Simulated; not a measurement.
Task: Charge is removed step by step from the 4p level of the niobium ion Nb3+, starting from [Kr] 4d2. Calculated with a radial shooting solver on a logarithmic mesh with Libxc functionals: scalar-relativistic Kohn-Sham, r2SCAN, spin-unpolarised, spherical densities, finite nucleus; meta-GGA in the generalised Kohn-Sham scheme; Fermi nuclear charge, rms radius 4.324 fm. At the starting occupation the eigenvalue is -65.573 eV. Estimate the energy to remove one whole electron from this level, the eigenvalue at the end, and how far E(n) bends from a straight line.

Result: Delta-SCF 73.376 eV; final eigenvalue -81.373 eV; the deviation from the straight line is -1.975 eV at 0.5 electron removed, the largest on the grid computed. Slater's transition state (half an electron removed) gives 73.356 eV. Integrating minus the eigenvalue over the occupation (Janak's theorem) gives 73.395 eV. In this scalar-relativistic scheme the density is built from large components alone, so the theorem holds only approximately. The mean slope of the eigenvalue, de/dn, is 15.8 eV per electron.

Timing: 5 timed runs behind this needed 0.09 s of wall time each, on one thread (processor not recorded).
